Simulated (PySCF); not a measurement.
trifluoromethane (CHF$_{3}$), singlet, geometry from GFN2-xTB.

Here is a job for PySCF.
```python
from pyscf import gto, scf, dft

mol = gto.Mole()
mol.atom = '''
    C     0.001846    0.001479    0.337026
    H     0.007891    0.006322    1.440843
    F     0.027274    1.242683   -0.133867
    F     1.061987   -0.646440   -0.131245
    F    -1.091368   -0.597932   -0.119665
'''
mol.basis = 'cc-pvdz'
mol.charge = 0
mol.spin = 0
mol.verbose = 4
mol.build()

mf = dft.RKS(mol)
mf.xc = 'm062x'
mf.kernel()
mf.analyze()
```

Question: What does this run give for the HOMO energy, dipole moment, HOMO-LUMO gap, number of basis functions, total energy?

Answer: 
- HOMO energy: -12.74 eV
- dipole moment: 1.56 D
- HOMO-LUMO gap: 15.93 eV
- number of basis functions: 61
- total energy: -338.1453 Eh
